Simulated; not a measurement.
Mc, configuration [Rn] 5f14 6d10 7s2 7p3 (a chosen configuration; the ground configuration is not known).

Method: Dirac Kohn-Sham, PBE, spin-unpolarised, spherical densities, point nucleus; open shells fill j = l - 1/2 first; computed with a radial shooting solver on a logarithmic mesh with Libxc functionals.

Energy parts (hartree):
total: -51223.2819
kinetic: 78337.4756
electron-nucleus: -146816.8232
Hartree: 18004.2902
exchange-correlation: -748.2245

Orbitals (lengths in bohr, moments of r in powers of bohr; r(max) is where P^2 peaks):
orbital  occ.  eigenvalue (hartree)       <r>    r(max)  small-component weight
1s1/2       2             -7651.192  0.009182  0.004770                2.25e-01
2s1/2       2             -1577.114   0.03775   0.03245                5.60e-02
2p1/2       2             -1526.995   0.02917   0.02079                5.61e-02
2p3/2       4             -1058.084   0.04326   0.03350                4.11e-02
3s1/2       2             -424.8617    0.1009   0.09428                1.96e-02
3p1/2       2             -403.1099   0.09337   0.08580                1.96e-02
3p3/2       4             -289.0380    0.1185    0.1103                1.51e-02
3d3/2       4             -259.7249    0.1008   0.08317                1.50e-02
3d5/2       6             -241.1541    0.1075   0.08900                1.41e-02
4s1/2       2             -123.0738    0.2169    0.2094                7.69e-03
4p1/2       2             -112.8921    0.2129    0.2043                7.56e-03
4p3/2       4             -80.09376    0.2584    0.2489                5.85e-03
4d3/2       4             -65.74723    0.2495    0.2349                5.61e-03
4d5/2       6             -60.67558    0.2612    0.2460                5.28e-03
4f5/2       6             -41.88870    0.2401    0.2003                4.92e-03
4f7/2       8             -40.38352    0.2456    0.2049                4.78e-03
5s1/2       2             -32.88660    0.4275    0.4162                2.96e-03
5p1/2       2             -28.39051    0.4347    0.4204                2.83e-03
5p3/2       4             -18.82087    0.5225    0.5032                2.13e-03
5d3/2       4             -12.70827    0.5491    0.5177                1.88e-03
5d5/2       6             -11.39630    0.5742    0.5402                1.75e-03
5f5/2       6              -4.12276    0.6505    0.5730                1.32e-03
5f7/2       8              -3.83168    0.6658    0.5849                1.27e-03
6s1/2       2              -6.43577    0.8593    0.8152                9.24e-04
6p1/2       2              -4.78117    0.9134    0.8540                8.18e-04
6p3/2       4              -2.64881     1.138     1.045                5.39e-04
6d3/2       4              -0.82205     1.427     1.220                3.41e-04
6d5/2       6              -0.64322     1.533     1.292                2.95e-04
7s1/2       2              -0.62753     2.069     1.810                1.63e-04
7p1/2       2              -0.27098     2.556     2.104                1.02e-04
7p3/2       1              -0.09329     3.862     2.975                4.06e-05

The highest occupied level is 7p3/2 at -2.539 eV. The density falls to 0.001 e/bohr^3 at r = 4.69 bohr.

Time and hardware: the run behind this took 0.37 s of wall time on one thread (processor not recorded).
